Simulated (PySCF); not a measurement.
One of the candidates below gave these computed data.

All candidates are C8H9F3.

- Triplet: lowest triplet excitation (Tamm–Dancoff): 4.11 eV [TDA CAM-B3LYP/def2-SVPD]
- 1H NMR: chemical shifts (computed TMS as zero) by class: 5.99 (1 H), 5.85 (2 H), 5.62 (2 H), 5.59 (1 H), 5.43 (2 H), 3.91 (1 H) ppm [GIAO PBE0/pcSseg-1]
- Rotational structure: rotational constants A, B, C: 1.523, 0.750, 0.616 GHz [PBE0-D3(BJ)/def2-SVP]
- UV, strongest line: among the 10 lowest singlet transitions: S4 at 7.02 eV (177 nm, f = 0.366) [TDDFT CAM-B3LYP/def2-SVPD]
- NMR, other nuclei: isotropic shieldings of nuclei other than C and H, by class: 246 (3 F) ppm [GIAO PBE0/pcSseg-1]
- Polarisability: 99.5 au [CAM-B3LYP/def2-SVPD]
- 13C NMR: chemical shifts (computed TMS as zero) by class: 153.5 (1 C), 145.4 (2 C), 128.5 (1 C), 126.1 (2 C), 124.5 (1 C), 55.1 (1 C) ppm [GIAO PBE0/pcSseg-1]
- Dipole: 2.57 D [CAM-B3LYP/def2-SVPD]

The electronic properties come from PySCF, for the isolated species, density fitting. Levels stand in brackets. Geometry: PBE0-D3(BJ)/def2-SVP, one conformer, isolated molecule. NMR values are class means; diastereotopic atoms form classes of their own.

**Question.** Which candidate is it?
A. `FC(F)=C(F)[C@@H]1C[C@H]2CC[C@H]21`
B. `C=CC(C=C)/C=C\C(F)(F)F`
C. `CC/C=C\C#CCC(F)(F)F`
D. `C=C[C@@H]1CC(=C)[C@@H]1C(F)(F)F`
E. `FC(F)(F)C1=C[C@@H]2CC[C@H]1C2`

**Answer.** B. It is `C=CC(C=C)/C=C\C(F)(F)F`. Numbering: `[CH2:1]=[CH:2][CH:3]([CH:4]=[CH2:5])/[CH:6]=[CH:7]\[C:8]([F:9])([F:10])[F:11]`. Its formula, C8H9F3, gives 3 degrees of unsaturation: 0 rings and 3 π bonds in the structure found. 8 carbons fall into 6 classes; from least to most shielded: alkene CH carbon [C6] (153.5 ppm), alkene CH carbon [C2/C4] (145.4 ppm, 2 C), CF3 carbon [C8] (128.5 ppm), terminal =CH2 carbon [C1/C5] (126.1 ppm, 2 C), alkene CH carbon [C7] (124.5 ppm), allylic carbon [C3] (55.1 ppm). Hydrogen classes from least to most shielded: 1 H on an alkene CH carbon, C6 (5.99 ppm), 2 H on 2 alkene CH carbons, C2/C4 (5.85 ppm), 2 H on 2 terminal =CH2 carbons, C1/C5 (5.62 ppm), 1 H on an alkene CH carbon, C7 (5.59 ppm), 2 H on 2 terminal =CH2 carbons, C1/C5 (5.43 ppm), 1 H on an allylic carbon, C3 (3.91 ppm). The other shieldings belong to: 246 ppm, fluorine of a CF3 group [F9/F10/F11]. By its constants the optimised geometry is an asymmetric top.

The others, at the same levels:
- `C=C[C@@H]1CC(=C)[C@@H]1C(F)(F)F` fails: it has 8 carbon classes against 6; its computed 13C shifts are 148.4 (1 C), 146.5 (1 C), 131.4 (1 C), 125.6 (1 C), 120.1 (1 C), 53.2 (1 C), 40.6 (1 C), 39.0 (1 C) ppm, 1H shifts are 6.37 (1 H), 5.57 (1 H), 5.50 (1 H), 5.46 (1 H), 5.39 (1 H), 3.09 (1 H), 2.86 (1 H), 2.81 (1 H), 2.74 (1 H) ppm and strongest line among the 10 lowest singlet transitions is S3 at 7.33 eV (169 nm, f = 0.444) (against S4 at 7.02 eV).
- `CC/C=C\C#CCC(F)(F)F` fails: it has 8 carbon classes against 6; its computed 13C shifts are 159.6 (1 C), 129.7 (1 C), 114.5 (1 C), 91.8 (1 C), 87.6 (1 C), 29.2 (1 C), 27.8 (1 C), 15.3 (1 C) ppm, 1H shifts are 6.18 (1 H), 5.50 (1 H), 3.00 (2 H), 2.39 (2 H), 1.03 (3 H) ppm and lowest triplet excitation (Tamm–Dancoff) is 3.41 eV (against 4.11 eV).
- `FC(F)=C(F)[C@@H]1C[C@H]2CC[C@H]21` fails: it has 8 carbon classes against 6; its computed 13C shifts are 160.4 (1 C), 135.4 (1 C), 41.0 (1 C), 38.4 (1 C), 32.2 (1 C), 31.7 (1 C), 28.2 (1 C), 28.1 (1 C) ppm, 1H shifts are 2.98 (1 H), 2.70 (1 H), 2.64 (1 H), 2.47 (1 H), 2.46 (1 H), 2.44 (1 H), 2.12 (1 H), 1.91 (1 H), 1.80 (1 H) ppm and lowest triplet excitation (Tamm–Dancoff) is 4.38 eV (against 4.11 eV).
- `FC(F)(F)C1=C[C@@H]2CC[C@H]1C2` fails: it has 8 carbon classes against 6; its computed 13C shifts are 147.7 (1 C), 147.4 (1 C), 128.1 (1 C), 51.7 (1 C), 45.5 (1 C), 44.0 (1 C), 27.3 (1 C), 27.1 (1 C) ppm, 1H shifts are 6.66 (1 H), 2.86 (1 H), 2.77 (1 H), 1.73 (1 H), 1.68 (1 H), 1.41 (1 H), 1.19 (1 H), 1.08 (1 H), 1.03 (1 H) ppm and strongest line among the 10 lowest singlet transitions is S1 at 6.52 eV (190 nm, f = 0.156) (against S4 at 7.02 eV).

Each candidate is one conformer, not necessarily the lowest. The conformers computed, where there is a choice (atom-mapped SMILES and torsion angles):
- `[CH2:1]=[CH:2][CH:3]([CH:4]=[CH2:5])/[CH:6]=[CH:7]\[C:8]([F:9])([F:10])[F:11]`: C1–C2–C3–C4 132°, C2–C3–C4–C5 -130°, C2–C3–C6–C7 117°, C6–C7–C8–F9 60°
- `[CH2:1]=[CH:2][C@@H:3]1[CH2:4][C:5](=[CH2:6])[C@@H:7]1[C:8]([F:9])([F:10])[F:11]`: C1–C2–C3–C4 -125°, C5–C7–C8–F9 -172°
- `[CH3:1][CH2:2]/[CH:3]=[CH:4]\[C:5]#[C:6][CH2:7][C:8]([F:9])([F:10])[F:11]`: C1–C2–C3–C4 -115°, C6–C7–C8–F9 -60°
- `[F:1][C:2]([F:3])=[C:4]([F:5])[C@@H:6]1[CH2:7][C@H:8]2[CH2:9][CH2:10][C@@H:11]12`: C2–C4–C6–C7 -130°

The conformers of `FC(F)(F)C1=C[C@@H]2CC[C@H]1C2` aren't listed.

Wall-clock times with 20 atoms in the input: PBE0/pcSseg-1 NMR shielding (5 runs), 20 to 38 s each; TDDFT CAM-B3LYP/def2-SVPD (5 runs), 43 to 98 s each; PBE0-D3(BJ)/def2-SVP geometry optimisation, 3.5 min. They ran on 2 threads of various AMD EPYC and Intel Xeon processors. Each time covers all that its run computed. The hosts were shared with other jobs.
